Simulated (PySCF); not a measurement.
PySCF input (HF/def2-TZVPD):

```python
from pyscf import gto, scf, dft

mol = gto.M(
    atom='''
    B    -0.91474652   -0.10148148   -0.02466265
    N     0.52235394   -0.06411667    0.01039311
    H    -1.26973164    1.09815991    0.00322334
    H     1.12003754    0.76684294    0.04962353
    H     1.06694913   -0.90877879   -0.00228534
    ''',
    basis='def2-tzvpd',
    charge=-1,
    spin=0,
    verbose=4,
)

mf = scf.RHF(mol).density_fit(auxbasis='def2-universal-jkfit')
mf.conv_tol = 1e-9
mf.max_cycle = 100
mf.max_memory = 1500
mf.kernel()
if not mf.converged:
    mf = mf.newton()
    mf.kernel(mf.make_rdm1())
mf.analyze()
```

Output:

```
PySCF version 2.14.0

[INPUT] verbose = 4
[INPUT] num. atoms = 5
[INPUT] num. electrons = 16
[INPUT] charge = -1
[INPUT] spin (= nelec alpha-beta = 2S) = 0
[INPUT] symmetry False subgroup None
[INPUT] Mole.unit = angstrom
[INPUT] Symbol           X                Y                Z      unit          X                Y                Z       unit  Magmom
[INPUT]  1 B     -0.914746520000  -0.101481480000  -0.024662650000 AA   -1.728620396199  -0.191772203916  -0.046605654006 Bohr   0.0
[INPUT]  2 N      0.522353940000  -0.064116670000   0.010393110000 AA    0.987105886687  -0.121162946319   0.019640131482 Bohr   0.0
[INPUT]  3 H     -1.269731640000   1.098159910000   0.003223340000 AA   -2.399445051295   2.075221470877   0.006091229806 Bohr   0.0
[INPUT]  4 H      1.120037540000   0.766842940000   0.049623530000 AA    2.116564199832   1.449123137156   0.093774881034 Bohr   0.0
[INPUT]  5 H      1.066949130000  -0.908778790000  -0.002285340000 AA    2.016241644543  -1.717343020914  -0.004318666702 Bohr   0.0

nuclear repulsion = 27.1683647780107
number of shells = 41
number of NR pGTOs = 137
number of NR cGTOs = 101
basis = def2-tzvpd
ecp = {}

******** <class 'pyscf.df.df_jk.DFRHF'> ********
method = DFRHF
initial guess = minao
damping factor = 0
level_shift factor = 0
DIIS = <class 'pyscf.scf.diis.CDIIS'>
diis_start_cycle = 1
diis_space = 8
diis_damp = 0
SCF conv_tol = 1e-09
SCF conv_tol_grad = None
SCF max_cycles = 100
direct_scf = False
Set gradient conv threshold to 3.16228e-05
Initial guess from minao.
******** <class 'pyscf.df.df.DF'> ********
auxbasis = def2-universal-jkfit
init E= -80.8332757697556
  HOMO = -0.106397925629016  LUMO = 0.0510232892162545  gap/eV = 4.28365
cycle= 1 E= -80.7752593156499  delta_E= 0.058  |g|= 0.338  |ddm|=  1.4
  HOMO = 0.0522874092400318  LUMO = 0.206390416097584  gap/eV = 4.19336
cycle= 2 E= -80.819083943175  delta_E= -0.0438  |g|= 0.163  |ddm|= 1.48
  HOMO = -0.00355185625008581  LUMO = 0.202485167827023  gap/eV = 5.60655
cycle= 3 E= -80.8267901549395  delta_E= -0.00771  |g|= 0.0407  |ddm|= 0.276
  HOMO = -0.0103049568458271  LUMO = 0.202802744938685  gap/eV = 5.79896
cycle= 4 E= -80.8280919022652  delta_E= -0.0013  |g|= 0.0161  |ddm|= 0.563
  HOMO = -0.00876859360111126  LUMO = 0.202635369035287  gap/eV = 5.75259
cycle= 5 E= -80.8283603494945  delta_E= -0.000268  |g|= 0.00713  |ddm|= 0.378
  HOMO = -0.0096381464125308  LUMO = 0.202289223487439  gap/eV = 5.76684
cycle= 6 E= -80.8284606717889  delta_E= -0.0001  |g|= 0.00225  |ddm|= 0.375
  HOMO = -0.0101306628991669  LUMO = 0.202229134568324  gap/eV = 5.77860
cycle= 7 E= -80.8284764048279  delta_E= -1.57e-05  |g|= 0.000624  |ddm|= 0.189
  HOMO = -0.0102612687310408  LUMO = 0.202200051561025  gap/eV = 5.78137
cycle= 8 E= -80.8284774609722  delta_E= -1.06e-06  |g|= 0.000209  |ddm|= 0.0296
  HOMO = -0.0102732671436137  LUMO = 0.202199714795768  gap/eV = 5.78168
cycle= 9 E= -80.828477589679  delta_E= -1.29e-07  |g|= 6.26e-05  |ddm|= 0.0122
  HOMO = -0.0102774849826144  LUMO = 0.202203620857025  gap/eV = 5.78191
cycle= 10 E= -80.8284776021358  delta_E= -1.25e-08  |g|= 2.05e-05  |ddm|= 0.0077
  HOMO = -0.0102805332774594  LUMO = 0.20220351885918  gap/eV = 5.78199
cycle= 11 E= -80.828477603179  delta_E= -1.04e-09  |g|= 6.03e-06  |ddm|= 0.00258
  HOMO = -0.0102788645163265  LUMO = 0.202203872615767  gap/eV = 5.78195
cycle= 12 E= -80.8284776032452  delta_E= -6.62e-11  |g|= 2.32e-06  |ddm|= 0.000625
  HOMO = -0.0102795525972468  LUMO = 0.202203786707564  gap/eV = 5.78197
Extra cycle  E= -80.8284776032501  delta_E= -4.97e-12  |g|= 1.06e-06  |ddm|= 3.18e-05
converged SCF energy = -80.8284776032501
**** SCF Summaries ****
Total Energy =                         -80.828477603250150
Nuclear Repulsion Energy =              27.168364778010730
One-electron Energy =                 -165.752252517467525
Two-electron Energy =                   57.755410136206656
Two-electron Coulomb Energy =           69.414858642821386
DFT Exchange-Correlation Energy =      -11.659448506614730
HOMO-LUMO gap [eV] =                     5.781966168641842
**** MO energy ****
MO #1   energy= -15.3543208244509  occ= 2
MO #2   energy= -7.36501644923846  occ= 2
MO #3   energy= -0.94407588961089  occ= 2
MO #4   energy= -0.486091519562283 occ= 2
MO #5   energy= -0.463885837192993 occ= 2
MO #6   energy= -0.27023451627948  occ= 2
MO #7   energy= -0.226814274412929 occ= 2
MO #8   energy= -0.0102795525972468 occ= 2
MO #9   energy= 0.202203786707564  occ= 0
MO #10  energy= 0.234241990798937  occ= 0
MO #11  energy= 0.27190097014036   occ= 0
MO #12  energy= 0.304415267552621  occ= 0
MO #13  energy= 0.326075036040441  occ= 0
MO #14  energy= 0.327976586687516  occ= 0
MO #15  energy= 0.34444839157292   occ= 0
MO #16  energy= 0.351386823545578  occ= 0
MO #17  energy= 0.357794999634249  occ= 0
MO #18  energy= 0.4026806081285    occ= 0
MO #19  energy= 0.408228747947909  occ= 0
MO #20  energy= 0.428538484547021  occ= 0
MO #21  energy= 0.448655054013422  occ= 0
MO #22  energy= 0.449586733301466  occ= 0
MO #23  energy= 0.471725936264873  occ= 0
MO #24  energy= 0.498067303921969  occ= 0
MO #25  energy= 0.506129173131149  occ= 0
MO #26  energy= 0.522976852536571  occ= 0
MO #27  energy= 0.543111236793268  occ= 0
MO #28  energy= 0.556655694947524  occ= 0
MO #29  energy= 0.58712985222124   occ= 0
MO #30  energy= 0.594413000658268  occ= 0
MO #31  energy= 0.607407861832905  occ= 0
MO #32  energy= 0.667531691644523  occ= 0
MO #33  energy= 0.712404087258452  occ= 0
MO #34  energy= 0.739323563959125  occ= 0
MO #35  energy= 0.756207217391548  occ= 0
MO #36  energy= 0.782509638628482  occ= 0
MO #37  energy= 0.789408664522776  occ= 0
MO #38  energy= 0.840733125027704  occ= 0
MO #39  energy= 0.915623104911019  occ= 0
MO #40  energy= 0.924897356963222  occ= 0
MO #41  energy= 0.961220662972401  occ= 0
MO #42  energy= 1.00273045901445   occ= 0
MO #43  energy= 1.06030458081736   occ= 0
MO #44  energy= 1.0712189862278    occ= 0
MO #45  energy= 1.14191714792439   occ= 0
MO #46  energy= 1.15531586304749   occ= 0
MO #47  energy= 1.19547416753313   occ= 0
MO #48  energy= 1.23504644731424   occ= 0
MO #49  energy= 1.24704876959838   occ= 0
MO #50  energy= 1.28461138300186   occ= 0
MO #51  energy= 1.4364535075313    occ= 0
MO #52  energy= 1.53496569076594   occ= 0
MO #53  energy= 1.68576676104114   occ= 0
MO #54  energy= 1.70228382512624   occ= 0
MO #55  energy= 1.76840357358159   occ= 0
MO #56  energy= 1.79622303935759   occ= 0
MO #57  energy= 1.80989022017291   occ= 0
MO #58  energy= 1.8282613741372    occ= 0
MO #59  energy= 2.04626437913901   occ= 0
MO #60  energy= 2.05802312689988   occ= 0
MO #61  energy= 2.17297771928187   occ= 0
MO #62  energy= 2.26719938363439   occ= 0
MO #63  energy= 2.31174842433695   occ= 0
MO #64  energy= 2.32213881423482   occ= 0
MO #65  energy= 2.35702721651824   occ= 0
MO #66  energy= 2.47874098019207   occ= 0
MO #67  energy= 2.48352018899277   occ= 0
MO #68  energy= 2.52528423860761   occ= 0
MO #69  energy= 2.54068987423851   occ= 0
MO #70  energy= 2.58606725930492   occ= 0
MO #71  energy= 2.64514850705292   occ= 0
MO #72  energy= 2.71063603058451   occ= 0
MO #73  energy= 2.72116447409837   occ= 0
MO #74  energy= 2.7566677264519    occ= 0
MO #75  energy= 2.85858805452534   occ= 0
MO #76  energy= 2.86198635740195   occ= 0
MO #77  energy= 3.07624205052785   occ= 0
MO #78  energy= 3.17372990779704   occ= 0
MO #79  energy= 3.2029197401575    occ= 0
MO #80  energy= 3.24346150393607   occ= 0
MO #81  energy= 3.31666916671218   occ= 0
MO #82  energy= 3.36963379545642   occ= 0
MO #83  energy= 3.60481860645663   occ= 0
MO #84  energy= 3.66808394292839   occ= 0
MO #85  energy= 3.77731612109049   occ= 0
MO #86  energy= 3.99818419486806   occ= 0
MO #87  energy= 4.07751007097323   occ= 0
MO #88  energy= 4.827975731486     occ= 0
MO #89  energy= 4.98329639351552   occ= 0
MO #90  energy= 5.13651140169992   occ= 0
MO #91  energy= 5.24604530653241   occ= 0
MO #92  energy= 5.35978662122224   occ= 0
MO #93  energy= 5.38858888495821   occ= 0
MO #94  energy= 5.51880317695245   occ= 0
MO #95  energy= 5.54824211237896   occ= 0
MO #96  energy= 5.69575106111508   occ= 0
MO #97  energy= 5.78817332346904   occ= 0
MO #98  energy= 5.96328113016098   occ= 0
MO #99  energy= 6.4358130828682    occ= 0
MO #100 energy= 15.3826176392546   occ= 0
MO #101 energy= 33.5803556607953   occ= 0
 ** Mulliken pop on meta-lowdin orthogonal AOs  **
 ** Mulliken pop  **
pop of  0 B 1s            1.99994
pop of  0 B 2s            1.24286
pop of  0 B 3s            0.06202
pop of  0 B 4s            0.01247
pop of  0 B 5s            0.02532
pop of  0 B 6s            0.02649
pop of  0 B 2px           0.80215
pop of  0 B 2py           1.14601
pop of  0 B 2pz           0.25392
pop of  0 B 3px           0.01999
pop of  0 B 3py           0.04453
pop of  0 B 3pz           0.00103
pop of  0 B 4px           0.00624
pop of  0 B 4py           0.01137
pop of  0 B 4pz           0.00095
pop of  0 B 3dxy          0.00042
pop of  0 B 3dyz          0.00011
pop of  0 B 3dz^2         0.00477
pop of  0 B 3dxz          0.00587
pop of  0 B 3dx2-y2       0.00466
pop of  0 B 4dxy          0.00137
pop of  0 B 4dyz          0.00001
pop of  0 B 4dz^2         0.00074
pop of  0 B 4dxz          0.00040
pop of  0 B 4dx2-y2       0.00008
pop of  0 B 5dxy          0.00617
pop of  0 B 5dyz          0.00000
pop of  0 B 5dz^2         0.00229
pop of  0 B 5dxz          0.00225
pop of  0 B 5dx2-y2       0.00046
pop of  0 B 4f-3          0.00016
pop of  0 B 4f-2          0.00000
pop of  0 B 4f-1          0.00003
pop of  0 B 4f+0          0.00001
pop of  0 B 4f+1          0.00006
pop of  0 B 4f+2          0.00000
pop of  0 B 4f+3          0.00025
pop of  1 N 1s            1.99999
pop of  1 N 2s            1.26780
pop of  1 N 3s            0.00253
pop of  1 N 4s            0.00784
pop of  1 N 5s            0.01260
pop of  1 N 6s            0.00569
pop of  1 N 2px           1.31001
pop of  1 N 2py           1.18513
pop of  1 N 2pz           1.70189
pop of  1 N 3px           0.00047
pop of  1 N 3py           0.00137
pop of  1 N 3pz           0.01581
pop of  1 N 4px           0.00074
pop of  1 N 4py           0.00092
pop of  1 N 4pz           0.00001
pop of  1 N 3dxy          0.00217
pop of  1 N 3dyz          0.00002
pop of  1 N 3dz^2         0.00328
pop of  1 N 3dxz          0.00022
pop of  1 N 3dx2-y2       0.00078
pop of  1 N 4dxy          0.00050
pop of  1 N 4dyz          0.00002
pop of  1 N 4dz^2         0.00121
pop of  1 N 4dxz          0.00090
pop of  1 N 4dx2-y2       0.00028
pop of  1 N 5dxy          0.00283
pop of  1 N 5dyz          0.00002
pop of  1 N 5dz^2         0.00105
pop of  1 N 5dxz          0.00147
pop of  1 N 5dx2-y2       0.00043
pop of  1 N 4f-3          0.00010
pop of  1 N 4f-2          0.00000
pop of  1 N 4f-1          0.00027
pop of  1 N 4f+0          0.00036
pop of  1 N 4f+1          0.00039
pop of  1 N 4f+2          0.00001
pop of  1 N 4f+3          0.00127
pop of  2 H 1s            1.11191
pop of  2 H 2s            0.00477
pop of  2 H 3s            0.00042
pop of  2 H 2px           0.00113
pop of  2 H 2py           0.00327
pop of  2 H 2pz           0.00001
pop of  2 H 3px           0.00166
pop of  2 H 3py           0.00817
pop of  2 H 3pz           0.00007
pop of  3 H 1s            0.82484
pop of  3 H 2s            0.00668
pop of  3 H 3s            0.00323
pop of  3 H 2px           0.00034
pop of  3 H 2py           0.00125
pop of  3 H 2pz           0.00557
pop of  3 H 3px           0.00031
pop of  3 H 3py           0.00033
pop of  3 H 3pz           0.00254
pop of  4 H 1s            0.78087
pop of  4 H 2s            0.00981
pop of  4 H 3s            0.00314
pop of  4 H 2px           0.00132
pop of  4 H 2py           0.00165
pop of  4 H 2pz           0.00502
pop of  4 H 3px           0.00274
pop of  4 H 3py           0.00088
pop of  4 H 3pz           0.00233
 ** Mulliken atomic charges  **
charge of    0B =     -0.68538
charge of    1N =     -0.53036
charge of    2H =     -0.13140
charge of    3H =      0.15492
charge of    4H =      0.19223

WARN: System has nonzero charge -1; the dipole moment is origin-dependent.
Location of origin: [0. 0. 0.]

Dipole moment(X, Y, Z, Debye):  7.06036,  2.95202,  0.25592
```
